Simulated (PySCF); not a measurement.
PySCF job for diethylamine (C₄H₁₁N), SMILES CCNCC, PBE/def2-TZVP. The structure is a stationary point at B3LYP-D3(BJ)/def2-SVP. One conformer was computed; it need not be the lowest.

```python
import numpy as np
from pyscf import gto, scf, dft, lo
from pyscf.data import radii
from pyscf.prop.polarizability import rks as pol

mol = gto.M(
    atom='''
    C     2.30306675   -0.62788043    0.05404629
    C     1.00744302    0.09751212    0.39403914
    N     0.02223095   -0.06600406   -0.66220645
    C    -1.23840620    0.63146910   -0.45045022
    C    -2.13351278   -0.06700044    0.57101322
    H     2.11013575   -1.69700244   -0.12412898
    H     2.76260191   -0.21226521   -0.85935379
    H     3.03848876   -0.53254632    0.86786889
    H     1.22452879    1.17004711    0.61272832
    H     0.59438657   -0.31901110    1.32840532
    H     0.43088991    0.23107250   -1.54698626
    H    -1.08850601    1.69113701   -0.13652470
    H    -1.76559332    0.66796422   -1.41831570
    H    -1.68132525   -0.07334768    1.57538274
    H    -2.30672876   -1.11270952    0.27268719
    H    -3.10603989    0.44408758    0.65179173
    ''',
    basis='def2-TZVP',
    charge=0,
    spin=0,
    max_memory=1600,
    verbose=4,
)
mf = dft.RKS(mol, xc='pbe').density_fit(auxbasis='def2-universal-jkfit')
mf.grids.level = 3
mf.conv_tol = 1e-10
mf.max_cycle = 100
mf.kernel()
mf.analyze()

# [left out here: the lines that compute and print the populations, bond orders and multipoles]
```

Output:

```
PySCF version 2.14.0

[INPUT] verbose = 4
[INPUT] num. atoms = 16
[INPUT] num. electrons = 42
[INPUT] charge = 0
[INPUT] spin (= nelec alpha-beta = 2S) = 0
[INPUT] symmetry False subgroup None
[INPUT] Mole.unit = angstrom
[INPUT] Symbol           X                Y                Z      unit          X                Y                Z       unit  Magmom
[INPUT]  1 C      2.303066750000  -0.627880430000   0.054046290000 AA    4.352165404092  -1.186522051674   0.102132686149 Bohr   0.0
[INPUT]  2 C      1.007443020000   0.097512120000   0.394039140000 AA    1.903791393905   0.184271200626   0.744626056959 Bohr   0.0
[INPUT]  3 N      0.022230950000  -0.066004060000  -0.662206450000 AA    0.042010406989  -0.124729596509  -1.251388828420 Bohr   0.0
[INPUT]  4 C     -1.238406200000   0.631469100000  -0.450450220000 AA   -2.340248548963   1.193303655126  -0.851227548550 Bohr   0.0
[INPUT]  5 C     -2.133512780000  -0.067000440000   0.571013220000 AA   -4.031754837459  -0.126612481825   1.079058599306 Bohr   0.0
[INPUT]  6 H      2.110135750000  -1.697002440000  -0.124128980000 AA    3.987578653154  -3.206869844319  -0.234569776322 Bohr   0.0
[INPUT]  7 H      2.762601910000  -0.212265210000  -0.859353790000 AA    5.220561001100  -0.401123112673  -1.623943307207 Bohr   0.0
[INPUT]  8 H      3.038488760000  -0.532546320000   0.867868890000 AA    5.741911588969  -1.006366693445   1.640034514130 Bohr   0.0
[INPUT]  9 H      1.224528790000   1.170047110000   0.612728320000 AA    2.314024044745   2.211068590739   1.157888713565 Bohr   0.0
[INPUT] 10 H      0.594386570000  -0.319011100000   1.328405320000 AA    1.123227829420  -0.602843609696   2.510322237215 Bohr   0.0
[INPUT] 11 H      0.430889910000   0.231072500000  -1.546986260000 AA    0.814263919738   0.436663739919  -2.923380349865 Bohr   0.0
[INPUT] 12 H     -1.088506010000   1.691137010000  -0.136524700000 AA   -2.056978243843   3.195785788016  -0.257994292238 Bohr   0.0
[INPUT] 13 H     -1.765593320000   0.667964220000  -1.418315700000 AA   -3.336487822162   1.262269436809  -2.680228231171 Bohr   0.0
[INPUT] 14 H     -1.681325250000  -0.073347680000   1.575382740000 AA   -3.177244248816  -0.138607027072   2.977041919967 Bohr   0.0
[INPUT] 15 H     -2.306728760000  -1.112709520000   0.272687190000 AA   -4.359085600058  -2.102716248996   0.515304106777 Bohr   0.0
[INPUT] 16 H     -3.106039890000   0.444087580000   0.651791730000 AA   -5.869564724074   0.839203901521   1.231707859956 Bohr   0.0

nuclear repulsion = 190.03403166914
number of shells = 99
number of NR pGTOs = 318
number of NR cGTOs = 221
basis = def2-TZVP
ecp = {}


[settings echo left out]
init E= -213.572044906191
  HOMO = -0.272886871017516  LUMO = -0.016305301476803  gap/eV = 6.98194
cycle= 1 E= -213.47107247159  delta_E= 0.101  |g|= 0.606  |ddm|= 2.63
  HOMO = -0.0801848541778298  LUMO = 0.045525680906134  gap/eV = 3.42076
cycle= 2 E= -213.294077734523  delta_E= 0.177  |g|= 1.02  |ddm|= 2.64
  HOMO = -0.192896986394892  LUMO = 0.0137002581879018  gap/eV = 5.62180
cycle= 3 E= -213.568016317182  delta_E= -0.274  |g|= 0.12  |ddm|= 2.14
  HOMO = -0.176788192720309  LUMO = 0.0149643883188519  gap/eV = 5.21785
cycle= 4 E= -213.570425589354  delta_E= -0.00241  |g|= 0.0621  |ddm|= 0.193
  HOMO = -0.182400087435944  LUMO = 0.0145667066199981  gap/eV = 5.35974
cycle= 5 E= -213.571223679845  delta_E= -0.000798  |g|= 0.00865  |ddm|= 0.067
  HOMO = -0.182245138679527  LUMO = 0.0145177508466247  gap/eV = 5.35419
cycle= 6 E= -213.571239144528  delta_E= -1.55e-05  |g|= 0.0027  |ddm|= 0.00788
  HOMO = -0.182205439821395  LUMO = 0.0145307676067309  gap/eV = 5.35346
cycle= 7 E= -213.571240751346  delta_E= -1.61e-06  |g|= 0.000643  |ddm|= 0.00214
  HOMO = -0.182221413513105  LUMO = 0.0145181256931685  gap/eV = 5.35356
cycle= 8 E= -213.571240843504  delta_E= -9.22e-08  |g|= 0.000152  |ddm|= 0.000514
  HOMO = -0.182224929753325  LUMO = 0.0145184631276609  gap/eV = 5.35366
cycle= 9 E= -213.571240849793  delta_E= -6.29e-09  |g|= 2.2e-05  |ddm|= 0.000197
  HOMO = -0.182226224010179  LUMO = 0.0145172832802468  gap/eV = 5.35366
cycle= 10 E= -213.571240849923  delta_E= -1.29e-10  |g|= 5.97e-06  |ddm|= 4.14e-05
  HOMO = -0.182226067463624  LUMO = 0.0145174977488607  gap/eV = 5.35367
cycle= 11 E= -213.571240849931  delta_E= -8.19e-12  |g|= 2.88e-06  |ddm|= 8.86e-06
  HOMO = -0.182225821191054  LUMO = 0.0145175464853655  gap/eV = 5.35366
Extra cycle  E= -213.571240849928  delta_E= 3.47e-12  |g|= 4.67e-06  |ddm|= 5.57e-06
converged SCF energy = -213.571240849928
**** SCF Summaries ****
Total Energy =                        -213.571240849927591
Nuclear Repulsion Energy =             190.034031669139523
One-electron Energy =                 -663.148530049441092
Two-electron Energy =                  259.543257530373978
Two-electron Coulomb Energy =          291.974895865449241
DFT Exchange-Correlation Energy =      -32.431638335075249
HOMO-LUMO gap [eV] =                     5.353659724717833
**** MO energy ****
[...]
pop of  2 N 2py           1.68802
pop of  2 N 2pz           1.16371
pop of  2 N 3px           0.00254
pop of  2 N 3py           0.02032
pop of  2 N 3pz           0.00294
pop of  2 N 4px           0.00018
pop of  2 N 4py           0.00122
pop of  2 N 4pz           0.00038
pop of  2 N 3dxy          0.00191
pop of  2 N 3dyz          0.00190
pop of  2 N 3dz^2         0.00087
pop of  2 N 3dxz          0.00097
pop of  2 N 3dx2-y2       0.00138
pop of  2 N 4dxy          0.00012
pop of  2 N 4dyz          0.00012
pop of  2 N 4dz^2         0.00016
pop of  2 N 4dxz          0.00012
pop of  2 N 4dx2-y2       0.00011
pop of  2 N 4f-3          0.00027
pop of  2 N 4f-2          0.00004
pop of  2 N 4f-1          0.00015
pop of  2 N 4f+0          0.00011
pop of  2 N 4f+1          0.00045
pop of  2 N 4f+2          0.00013
pop of  2 N 4f+3          0.00014
pop of  3 C 1s            1.99986
pop of  3 C 2s            1.00581
pop of  3 C 3s            0.00238
pop of  3 C 4s            0.00074
pop of  3 C 5s            0.00007
pop of  3 C 2px           0.94125
pop of  3 C 2py           1.04693
pop of  3 C 2pz           1.08764
pop of  3 C 3px           0.00298
pop of  3 C 3py           0.00416
pop of  3 C 3pz           0.00216
pop of  3 C 4px           0.00039
pop of  3 C 4py           0.00036
pop of  3 C 4pz           0.00042
pop of  3 C 3dxy          0.00225
pop of  3 C 3dyz          0.00064
pop of  3 C 3dz^2         0.00096
pop of  3 C 3dxz          0.00083
pop of  3 C 3dx2-y2       0.00206
pop of  3 C 4dxy          0.00016
pop of  3 C 4dyz          0.00008
pop of  3 C 4dz^2         0.00021
pop of  3 C 4dxz          0.00026
pop of  3 C 4dx2-y2       0.00018
pop of  3 C 4f-3          0.00052
pop of  3 C 4f-2          0.00020
pop of  3 C 4f-1          0.00006
pop of  3 C 4f+0          0.00017
pop of  3 C 4f+1          0.00055
pop of  3 C 4f+2          0.00025
pop of  3 C 4f+3          0.00005
pop of  4 C 1s            1.99985
pop of  4 C 2s            1.03779
pop of  4 C 3s            0.00218
pop of  4 C 4s            0.00130
pop of  4 C 5s            0.00008
pop of  4 C 2px           1.09189
pop of  4 C 2py           1.11208
pop of  4 C 2pz           1.08878
pop of  4 C 3px           0.00258
pop of  4 C 3py           0.00189
pop of  4 C 3pz           0.00214
pop of  4 C 4px           0.00035
pop of  4 C 4py           0.00028
pop of  4 C 4pz           0.00038
pop of  4 C 3dxy          0.00091
pop of  4 C 3dyz          0.00042
pop of  4 C 3dz^2         0.00076
pop of  4 C 3dxz          0.00078
pop of  4 C 3dx2-y2       0.00060
pop of  4 C 4dxy          0.00012
pop of  4 C 4dyz          0.00008
pop of  4 C 4dz^2         0.00029
pop of  4 C 4dxz          0.00020
pop of  4 C 4dx2-y2       0.00024
pop of  4 C 4f-3          0.00074
pop of  4 C 4f-2          0.00019
pop of  4 C 4f-1          0.00007
pop of  4 C 4f+0          0.00023
pop of  4 C 4f+1          0.00071
pop of  4 C 4f+2          0.00015
pop of  4 C 4f+3          0.00003
pop of  5 H 1s            0.87349
pop of  5 H 2s            0.00484
pop of  5 H 3s            0.00251
pop of  5 H 2px           0.00009
pop of  5 H 2py           0.00054
pop of  5 H 2pz           0.00007
pop of  6 H 1s            0.88711
pop of  6 H 2s            0.00333
pop of  6 H 3s            0.00224
pop of  6 H 2px           0.00021
pop of  6 H 2py           0.00011
pop of  6 H 2pz           0.00040
pop of  7 H 1s            0.87643
pop of  7 H 2s            0.00363
pop of  7 H 3s            0.00230
pop of  7 H 2px           0.00032
pop of  7 H 2py           0.00006
pop of  7 H 2pz           0.00033
pop of  8 H 1s            0.92043
pop of  8 H 2s            0.00419
pop of  8 H 3s            0.00258
pop of  8 H 2px           0.00020
pop of  8 H 2py           0.00071
pop of  8 H 2pz           0.00020
pop of  9 H 1s            0.88594
pop of  9 H 2s            0.00337
pop of  9 H 3s            0.00246
pop of  9 H 2px           0.00025
pop of  9 H 2py           0.00015
pop of  9 H 2pz           0.00048
pop of  10 H 1s           0.77993
pop of  10 H 2s           0.00453
pop of  10 H 3s           0.00383
pop of  10 H 2px          0.00028
pop of  10 H 2py          0.00193
pop of  10 H 2pz          0.00069
pop of  11 H 1s           0.91878
pop of  11 H 2s           0.00420
pop of  11 H 3s           0.00259
pop of  11 H 2px          0.00034
pop of  11 H 2py          0.00062
pop of  11 H 2pz          0.00013
pop of  12 H 1s           0.88346
pop of  12 H 2s           0.00383
pop of  12 H 3s           0.00242
pop of  12 H 2px          0.00028
pop of  12 H 2py          0.00007
pop of  12 H 2pz          0.00048
pop of  13 H 1s           0.88382
pop of  13 H 2s           0.00324
pop of  13 H 3s           0.00223
pop of  13 H 2px          0.00016
pop of  13 H 2py          0.00006
pop of  13 H 2pz          0.00053
pop of  14 H 1s           0.87562
pop of  14 H 2s           0.00481
pop of  14 H 3s           0.00248
pop of  14 H 2px          0.00007
pop of  14 H 2py          0.00052
pop of  14 H 2pz          0.00009
pop of  15 H 1s           0.87911
pop of  15 H 2s           0.00367
pop of  15 H 3s           0.00225
pop of  15 H 2px          0.00051
pop of  15 H 2py          0.00014
pop of  15 H 2pz          0.00008
 [note: PySCF takes these on meta-Lowdin orbitals]
 ** Mulliken atomic charges  **
charge of    0C =     -0.34589
charge of    1C =     -0.10218
charge of    2N =     -0.35252
charge of    3C =     -0.10458
charge of    4C =     -0.34809
charge of    5H =      0.11846
charge of    6H =      0.10660
charge of    7H =      0.11693
charge of    8H =      0.07168
charge of    9H =      0.10734
charge of   10H =      0.20881
charge of   11H =      0.07333
charge of   12H =      0.10947
charge of   13H =      0.10996
charge of   14H =      0.11641
charge of   15H =      0.11425
Dipole moment(X, Y, Z, Debye):  0.25626,  0.74137, -0.20264
Mulliken charges [-0.3477 -0.1078 -0.2774 -0.0877 -0.3451  0.1174  0.1046  0.114   0.0663
  0.0974  0.1739  0.064   0.0979  0.1113  0.1104  0.1084] spin [0. 0. 0. 0. 0. 0. 0. 0. 0. 0. 0. 0. 0. 0. 0. 0.]
lowdin charges [-0.3261 -0.3542 -0.0147 -0.3562 -0.3257  0.1233  0.1186  0.1235  0.1112
  0.1299  0.1661  0.1123  0.1302  0.1176  0.1222  0.122 ] spin [0. 0. 0. 0. 0. 0. 0. 0. 0. 0. 0. 0. 0. 0. 0. 0.]
meta_lowdin charges [-0.3459 -0.1022 -0.3525 -0.1046 -0.3481  0.1185  0.1066  0.1169  0.0717
  0.1073  0.2088  0.0733  0.1095  0.11    0.1164  0.1143] spin [0. 0. 0. 0. 0. 0. 0. 0. 0. 0. 0. 0. 0. 0. 0. 0.]
IAO charges [-0.4287 -0.1474 -0.4104 -0.1505 -0.4315  0.1489  0.1349  0.146   0.0971
  0.1353  0.2406  0.0987  0.1394  0.1377  0.1468  0.1432] spin [0. 0. 0. 0. 0. 0. 0. 0. 0. 0. 0. 0. 0. 0. 0. 0.]
bond order C1-C2: Mayer 1.017, Wiberg (Lowdin) 1.315
bond order C1-N3: Mayer -0.013, Wiberg (Lowdin) 0.137
bond order C2-N3: Mayer 1.029, Wiberg (Lowdin) 1.362
bond order C2-C4: Mayer 0.023, Wiberg (Lowdin) 0.175
bond order N3-C4: Mayer 1.028, Wiberg (Lowdin) 1.371
bond order N3-C5: Mayer -0.044, Wiberg (Lowdin) 0.124
bond order C4-C5: Mayer 1.015, Wiberg (Lowdin) 1.311
bond order C1-H6: Mayer 0.965, Wiberg (Lowdin) 0.905
bond order C1-H7: Mayer 0.967, Wiberg (Lowdin) 0.905
bond order C1-H8: Mayer 0.964, Wiberg (Lowdin) 0.904
bond order C2-H9: Mayer 0.932, Wiberg (Lowdin) 0.861
bond order C2-H10: Mayer 0.946, Wiberg (Lowdin) 0.855
bond order N3-H11: Mayer 0.922, Wiberg (Lowdin) 0.881
bond order C4-H12: Mayer 0.943, Wiberg (Lowdin) 0.860
bond order C4-H13: Mayer 0.951, Wiberg (Lowdin) 0.861
bond order C5-H14: Mayer 0.970, Wiberg (Lowdin) 0.905
bond order C5-H15: Mayer 0.963, Wiberg (Lowdin) 0.905
bond order C5-H16: Mayer 0.960, Wiberg (Lowdin) 0.903
dipole / D [ 0.2563  0.7414 -0.2026] traceless quadrupole (Buckingham) / D A [[ 0.6318 -0.3405  0.1072]
 [-0.3405 -2.4923 -1.9876]
 [ 0.1072 -1.9876  1.8605]]
ESP charges [-0.6109  0.3908 -0.7038  0.2208 -0.4087  0.1591  0.1541  0.1389 -0.0375
  0.0334  0.3158 -0.0222  0.0437  0.1062  0.1244  0.0959]
Isotropic polarizability 63.0843846386
Polarizability anisotropy 15.2606473416
```

The run converged.

Cost: about 4 core-minutes (a rough figure).
